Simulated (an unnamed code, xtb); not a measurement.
One start relaxed at several levels (xtb for GFN2-xTB, else the unnamed code in def2-TZVP with def2 ECPs; correlated levels with the program's default frozen cores; the unnamed code runs restricted): [SbHF]+, start shape: bent 120.

```xyz
3

Sb    -0.1890    -0.3382    -0.4628
H     -0.0074     1.2723    -0.8636
F      0.1964    -0.9341     1.3265
```
Charge +1, spin multiplicity 1.

Bonds are judged by distance (1.2 times the sum of covalent radii, 1.32 for bridging hydrogen, 1.5 where pieces are held stiffly; atoms across a flat four-ring of two O, N, S or halogen bridges, and doubly bridged s-block atoms, are not joined).

```
level     first stationary point  lowering from it (kcal/mol)        final structure  point group  F–Sb bonds (Å)  Sb–H bonds (Å)  lowest mode (cm⁻¹)  rough cost (core-s, shared machine)
--------  ----------------------  ---------------------------  ---------------------  -----------  --------------  --------------  ------------------  -----------------------------------
GFN2-xTB                 minimum                          0.0  same bonds, bent, 87°           Cs           1.932           1.713                 449                                    -
HF                       minimum                          0.0  same bonds, bent, 94°           Cs           1.822           1.695                 761                                   20
MP2                      minimum                          0.0  same bonds, bent, 93°           Cs           1.849           1.697                 716                                   60
CCSD(T)                  minimum                          0.0  same bonds, bent, 93°           Cs           1.849               ?                   ?                                  600
```

Problem. Estimate the withheld CCSD(T) entries.

Solution. 
- CCSD(T), Sb–H bonds (Å): 1.708
- CCSD(T), lowest mode (cm⁻¹): 704

CCSD(T): Frozen orbitals beyond the core potentials: 5.
